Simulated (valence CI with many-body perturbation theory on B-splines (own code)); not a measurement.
# Energy levels of Bk LXVI

Computed by relativistic CI+MBPT: four valence electrons over a frozen Dirac-Fock core [Ar] 3d10, a basis of 11 s, 11 p, 10 d, 8 f, 5 g, 2 h functions for each j, with the one-electron correlation potential Σ1, the two-electron term Σ2, the three-electron term Σ3, Breit, model QED; selected CI, second order for the rest, scaled by the run's own slope (own B-spline code, finite nucleus).

No measured spectrum was set against this ion. As an estimate, large intervals hold to a few tenths of a per cent, small ones and those within an open d or f shell to about a per cent. Among the levels kept, up to 570 cm⁻¹ of a level comes from second order outside the variational space, and about a tenth of that is noise between levels of different J, which matters for small intervals.

Levels 136 to 178 of 178, with energies above the lowest level, (4s^2 4p1/2^2) J=0. "Leading %" is the weight of the configuration and term that name the level; weights of strongly mixed levels are sums over their largest components and can fall short. In the jj column 3d3/2^4 stands for four electrons in 3d with j = 3/2. Lifetimes count E1, E2, E3, M1 and M2 decay at the calculated energies, and are blank where another channel may lead or the interval is too uncertain; long ones can be off by a factor of two.

| No. | Configuration | Term | J | E (eV) | Leading % | Leading jj | Second component | Lifetime |
| --- | --- | --- | --- | --- | --- | --- | --- | --- |
| 136 | 4s.4p2.4f | 3G° | 4 | 1596.9 | 23 | 4s 4p1/2 4p3/2 4f5/2 (46 %) | 12 % 4s.4p2.4f 1G° | 256 fs |
| 137 | 4s.4p2.4f | 3F° | 2 | 1597.4 | 54 | 4s 4p1/2 4p3/2 4f5/2 (74 %) | 8 % 4s.4p2.4f 3D° | 178 fs |
| 138 | 4s.4p2.4f | 3H° | 6 | 1599.9 | 62 | 4s 4p1/2 4p3/2 4f7/2 (99 %) | 37 % 4s.4p2.4f 5G° | 2.02 ps |
| 139 | 4s.4p2.4f | 3F° | 2 | 1603.5 | 35 | 4s 4p1/2 4p3/2 4f7/2 (60 %) | 29 % 4s.4p2.4f 3D° | 307 fs |
| 140 | 4s.4p2.4f | 3D° | 1 | 1603.6 | 56 | 4s 4p1/2 4p3/2 4f5/2 (85 %) | 16 % 4s.4p2.4f 3P° | 172 fs |
| 141 | 4s.4p2.4f | 3G° | 5 | 1604.1 | 55 | 4s 4p1/2 4p3/2 4f7/2 (78 %) | 17 % 4s.4p2.4f 1H° | 1.50 ps |
| 142 | 4s.4p2.4f | 3F° | 4 | 1604.5 | 49 | 4s 4p1/2 4p3/2 4f7/2 (70 %) | 11 % 4s.4p2.4f 3G° | 596 fs |
| 143 | 4s.4p2.4f | 1F° | 3 | 1607.3 | 45 | 4s 4p1/2 4p3/2 4f7/2 (83 %) | 13 % 4s.4p2.4f 3F° | 659 fs |
| 144 | 4s.4p2.4f | 3D° | 3 | 1610.4 | 29 | 4s 4p1/2 4p3/2 4f5/2 (52 %) | 11 % 4s.4p2.4f 3G° | 136 fs |
| 145 | 4s.4p2.4f | 1D° | 2 | 1613.9 | 44 | 4s 4p1/2 4p3/2 4f7/2 (88 %) | 21 % 4s.4p2.4f 3F° | 773 fs |
| 146 | 4s.4p2.4f | 1P° | 1 | 1617.6 | 44 | 4s 4p1/2 4p3/2 4f7/2 (88 %) | 35 % 4s.4p2.4f 3D° | 1.14 ps |
| 147 | 4s.4p2.4f | 1G° | 4 | 1619.8 | 36 | 4s 4p1/2 4p3/2 4f7/2 (84 %) | 17 % 4s.4p2.4f 3G° | 235 fs |
| 148 | 4s.4p2.4f | 3G° | 5 | 1620.3 | 36 | 4s 4p1/2 4p3/2 4f7/2 (94 %) | 31 % 4s.4p2.4f 1H° | 225 fs |
| 149 | 4s.4p2.4f | 3D° | 3 | 1620.9 | 26 | 4s 4p1/2 4p3/2 4f7/2 (69 %) | 12 % 4s.4p2.4f 3G° | 181 fs |
| 150 | 4s.4p2.4f | 3F° | 4 | 1621.8 | 32 | 4s 4p1/2 4p3/2 4f7/2 (94 %) | 22 % 4s.4p2.4f 3G° | 149 fs |
| 151 | 4s.4p2.4f | 3P° | 2 | 1623.8 | 36 | 4s 4p1/2 4p3/2 4f7/2 (88 %) | 29 % 4s.4p2.4f 3D° | 218 fs |
| 152 | 4s.4p2.4f | 3F° | 3 | 1627.5 | 36 | 4s 4p1/2 4p3/2 4f7/2 (91 %) | 19 % 4s.4p2.4f 1F° | 154 fs |
| 153 | 4p2.4d2 | 3F | 2 | 1638.5 | 40 | 4p1/2^2 4d3/2^2 (98 %) | 22 % 4p2.4d2 5G | 2.76 ps |
| 154 | 4s.4p.4d2 | 3F° | 4 | 1643.5 | 27 | 4s 4p1/2 4d5/2^2 (85 %) | 25 % 4s.4p.4d2 5D° | 351 fs |
| 155 | 4s.4p2.4d | 3D | 2 | 1646.4 | 24 | 4s 4p3/2^2 4d3/2 (95 %) | 23 % 4s.4p2.4d 5P | 98.7 fs |
| 156 | 4s.4p2.4d | 5P | 1 | 1647.2 | 41 | 4s 4p3/2^2 4d3/2 (98 %) | 19 % 4s.4p2.4d 3P | 103 fs |
| 157 | 4s.4p.4d2 | 3D° | 2 | 1648.5 | 25 | 4s 4p1/2 4d5/2^2 (91 %) | 18 % 4s.4p.4d2 3P° | 424 fs |
| 158 | 4s.4p2.4d | 5D | 3 | 1650.3 | 25 | 4s 4p3/2^2 4d3/2 (96 %) | 18 % 4s.4p2.4d 3F | 112 fs |
| 159 | 4s.4p.4d2 | 3G° | 5 | 1652.2 | 35 | 4s 4p1/2 4d5/2^2 (87 %) | 19 % 4s.4p.4d2 5G° | 459 fs |
| 160 | 4p2.4d2 | 3P | 0 | 1652.7 | 58 | 4p1/2^2 4d3/2^2 (98 %) | 25 % 4p2.4d2 5D | 2.53 ps |
| 161 | 4s.4p2.4d | 3F | 4 | 1656.1 | 43 | 4s 4p3/2^2 4d3/2 (97 %) | 22 % 4s.4p2.4d 5F | 108 fs |
| 162 | 4s.4p.4d2 | 3D° | 3 | 1658.3 | 25 | 4s 4p1/2 4d5/2^2 (91 %) | 23 % 4s.4p.4d2 3F° | 427 fs |
| 163 | 4s2.4d.4f | 3H° | 4 | 1661.5 | 75 | 4s^2 4d3/2 4f5/2 (92 %) | 15 % 4s2.4d.4f 1G° | 108 fs |
| 164 | 4s.4p.4d2 | 3P° | 0 | 1661.9 | 76 | 4s 4p1/2 4d5/2^2 (98 %) | 17 % 4s.4p.4d2 5D° | 474 fs |
| 165 | 4s.4p.4d2 | 1D° | 2 | 1665.2 | 24 | 4s 4p1/2 4d5/2^2 (89 %) | 23 % 4s.4p.4d2 3F° | 373 fs |
| 166 | 4s.4p.4d2 | 3G° | 4 | 1665.5 | 24 | 4s 4p1/2 4d5/2^2 (85 %) | 15 % 4s.4p.4d2 1G° | 334 fs |
| 167 | 4s.4p.4d2 | 3P° | 1 | 1667.1 | 30 | 4s 4p1/2 4d5/2^2 (93 %) | 21 % 4s.4p.4d2 3D° | 376 fs |
| 168 | 4s2.4d.4f | 3F° | 2 | 1667.6 | 55 | 4s^2 4d3/2 4f5/2 (89 %) | 27 % 4s2.4d.4f 1D° | 92.0 fs |
| 169 | 4s.4p.4d2 | 3D° | 3 | 1668.3 | 31 | 4s 4p1/2 4d5/2^2 (85 %) | 16 % 4s.4p.4d2 3F° | 305 fs |
| 170 | 4s.4p2.4d | 3D | 1 | 1670.8 | 55 | 4s 4p3/2^2 4d3/2 (97 %) | 14 % 4s.4p2.4d 5F | 73.1 fs |
| 171 | 4s.4p.4d2 | 3P° | 1 | 1673.7 | 47 | 4s 4p1/2 4d5/2^2 (96 %) | 18 % 4s.4p.4d2 1P° | 424 fs |
| 172 | 4s2.4d.4f | 3G° | 3 | 1675.7 | 69 | 4s^2 4d3/2 4f5/2 (93 %) | 18 % 4s2.4d.4f 1F° | 94.0 fs |
| 173 | 4s.4p2.4d | 3P | 0 | 1678.8 | 83 | 4s 4p3/2^2 4d3/2 (92 %) | 11 % 4s.4p2.4d 5D | 58.8 fs |
| 174 | 4s.4p2.4d | 3D | 2 | 1679.7 | 50 | 4s 4p3/2^2 4d3/2 (96 %) | 19 % 4s.4p2.4d 1D | 77.5 fs |
| 175 | 4s.4p2.4d | 3F | 3 | 1682.2 | 33 | 4s 4p3/2^2 4d3/2 (97 %) | 30 % 4s.4p2.4d 1F | 55.3 fs |
| 176 | 4s.4p2.4d | 3D | 1 | 1684.2 | 58 | 4s 4p3/2^2 4d3/2 (96 %) | 17 % 4s.4p2.4d 3P | 54.5 fs |
| 177 | 4s2.4d.4f | 3D° | 1 | 1685.2 | 44 | 4s^2 4d3/2 4f5/2 (94 %) | 30 % 4s2.4d.4f 1P° | 91.4 fs |
| 178 | 4s.4p2.4d | 3F | 2 | 1686.2 | 30 | 4s 4p3/2^2 4d3/2 (94 %) | 26 % 4s.4p2.4d 3D | 46.8 fs |

Where two levels of one J and parity lie close, their mixing, g and order are uncertain.

Cost: the run behind this took 2.8 min of wall time on one thread of Arm Neoverse V1. The host was shared with other jobs.
